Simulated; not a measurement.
Reactions of FH3OS2Si, SMILES `O[Si](F)(S)S`.

Computed with an electronic-structure code on PBE0-D4/def2-TZVP structures; ΔE is electronic, products minus reactants. CBS: MP2 limit from def2 TZ/QZ plus the TZ coupled-cluster correction, frozen cores. This one scheme is used for every species. Functionals use def2-TZVPP. B3LYP here is the variant with VWN-RPA as its local correlation; programs differ in this. Elements past krypton have def2 core potentials. For Cd, Ga outer-core shells are correlated without core-valence functions, which leaves a few kJ/mol of doubt a bond. Scalar relativity is left out up to krypton. One conformer a species, not always the lowest. Close contacts that the SMILES don't draw, and that count in the energies: Ga···O 2.32 Å in `C[CH](O)[GaH2]`.

```csv
reaction,HF/CBS(def2) (kcal/mol),B3LYP-D4 (kcal/mol),B2PLYP (kcal/mol),PBE0-D4 (kcal/mol),CCSD(T)/CBS(def2) (kcal/mol)
`O[Si](F)(S)S` + H₂O → `O[Si](O)(F)S` + H₂S,-17.7,-12.3,-13.4,-10.1,-11.7
`O[Si](F)(S)S` + HCl → `O[Si](S)(S)Cl` + H–F,15.5,11.2,12.3,9.0,10.3
`O[Si](F)(S)S` + H₂ → `O[SiH](F)S` + H₂S,3.6,10.1,8.5,11.0,10.1
`O[Si](F)(S)S` → `OF` + `S[Si]S`,200.9,184.8,188.7,187.3,192.6
`O[Si](F)(S)S` + CH₄ → `C[Si](O)(F)S` + H₂S,13.2,14.7,14.3,15.0,14.2
`O[Si](F)(S)S` + `[F][Cd][SH]` → `F[Si](S)(S)S` + `[OH][Cd][F]`,40.1,32.9,33.6,32.8,33.5
`O[Si](F)(S)S` + `C[CH](O)[GaH2]` → `C[Si](F)(S)S` + `O[CH](O)[GaH2]`,27.3,26.5,27.8,25.7,29.1
`O[Si](F)(S)S` + NH₃ → `N[Si](O)(S)S` + H–F,23.5,20.2,21.0,18.6,19.1
`O[Si](F)(S)S` + H₂S → `F[Si](S)(S)S` + H₂O,16.8,11.5,12.7,9.3,10.9
`O[Si](F)(S)S` + `BC(B)(C)F` → `F[Si](F)(S)S` + `BC(B)(C)O`,-6.5,-7.1,-7.7,-7.9,-8.7
```

Largest T1 diagnostic: 0.017, for `[OH][Cd][F]`.

Wall times of runs on species here (2 to 13 atoms): PBE0-D4/def2-TZVPP single point (24 runs), 0.05 to 4.1 s each on 2 to 4 threads; PBE0-D4/def2-TZVP vibrational analysis (22 runs), 0.15 s to 2.4 min each on 2 to 4 threads, plus one NVIDIA H100 GPU for one of the runs. They ran on various AMD EPYC and Arm Neoverse processors (where recorded). Some hosts and some GPUs were shared, so the times are rough. The program was a development build.
